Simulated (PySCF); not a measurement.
## Worked example: oscillator strength and radiative lifetime

Ga2(mu-F)2(H)2(F)2 (F4Ga2H2; two bridging fluorines, and one terminal H and one terminal F on each Ga, trans, C2h), SMILES [GaH]([F])[F].[F][GaH][F] (of the two monomers; the molecule is their bridged dimer), neutral, multiplicity 1.

Coordinates come from a TPSSh-D3(BJ)/def2-SVP optimisation. The isomer is the one that the SMILES or the coordinates give; other isomers of the formula were not compared.

PySCF 2.14.0 with TDDFT-PBE/def2-SVPD puts the first singlet state with f over 0.02 at 7.11 eV (vertical), with the transition dipole (-0.508, 0.654, 0.000) in atomic units.

Problem. Find the oscillator strength, the wavelength and the radiative lifetime that this transition would have in vacuum if emission retraced absorption.

Solution. 
|μ|² = 0.6858 au, so |μ| = 2.10 D. ΔE = 7.11/27.211 = 0.2613 hartree. f = (2/3) ΔE |μ|² = 0.119 (the program prints 0.119).
λ = 1239.84/7.11 = 174 nm; ν = 57346 cm⁻¹.
Einstein's coefficient A = 0.6670 ν² f s⁻¹ (ν in cm⁻¹) = 2.6e8 s⁻¹, so τ = 1/A = 3.8 ns. This state is S1. The figure is the radiative limit of this one transition; relaxation, internal conversion, crossing to triplets and a medium change what is measured.
